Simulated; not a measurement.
Question: All-electron atom: the bohrium ion Bh2+ in [Rn] 5f14 6d2.5 7s1 7p1.5 (fractional occupations, a model configuration). Calculated with a radial shooting solver on a logarithmic mesh with Libxc functionals: Dirac Kohn-Sham, PBE, spin-unpolarised, spherical densities, point nucleus; open shells fill j = l - 1/2 first. Some entries of the table are withheld. Estimate them.

| orbital | occ. | eigenvalue (eV) | <1/r> (bohr^-1) |
|---|---|---|---|
| 1s1/2 | 2 | -170189.0 | 169.7 |
| 2s1/2 | 2 | -33841.37 | 44.62 |
| 2p1/2 | 2 | -32740.04 | 44.30 |
| 2p3/2 | 4 | -24319.55 | 27.21 |
| 3s1/2 | 2 | -8954.572 | 15.74 |
| 3p1/2 | 2 | -8463.954 | 15.57 |
| 3p3/2 | 4 | -6448.337 | 11.02 |
| 3d3/2 | 4 | -5739.463 | 10.92 |
| 3d5/2 | 6 | -5377.321 | 10.19 |
| 4s1/2 | 2 | -2500.343 | 6.704 |
| 4p1/2 | 2 | -2271.986 | 6.564 |
| 4p3/2 | 4 | -1708.494 | 5.014 |
| 4d3/2 | 4 | -1368.681 | 4.845 |
| 4d5/2 | 6 | -1273.858 | 4.584 |
| 4f5/2 | 6 | -826.6653 | 4.362 |
| 4f7/2 | 8 | -799.3340 | 4.264 |
| 5s1/2 | 2 | -629.9932 | 3.070 |
| 5p1/2 | 2 | -532.5563 | 2.946 |
| 5p3/2 | 4 | -377.7311 | 2.345 |
| 5d3/2 | 4 | -240.3009 | (1) |
| 5d5/2 | 6 | -217.9883 | (2) |
| 6s1/2 | 2 | -120.2011 | 1.317 |
| 6p1/2 | 2 | -88.2407 | (3) |
| 5f5/2 | 6 | -60.5783 | 1.597 |
| 6p3/2 | 4 | -59.9498 | (4) |
| 5f7/2 | 8 | -56.4866 | 1.554 |
| 6d3/2 | 2.5 | -25.6374 | 0.6902 |
| 7s1/2 | 1 | -24.8539 | 0.5091 |
| 6d5/2 | 0 | -23.4840 | 0.6480 |
| 7p1/2 | 1.5 | -17.8501 | 0.4316 |
| 7p3/2 | 0 | -14.1427 | 0.3577 |

Answer: 
(1) 5d3/2 <1/r> (bohr^-1): 2.133
(2) 5d5/2 <1/r> (bohr^-1): 2.026
(3) 6p1/2 <1/r> (bohr^-1): 1.194
(4) 6p3/2 <1/r> (bohr^-1): 0.9413

Time and hardware: the run behind this took 0.25 s (wall time) on one thread (processor not recorded).
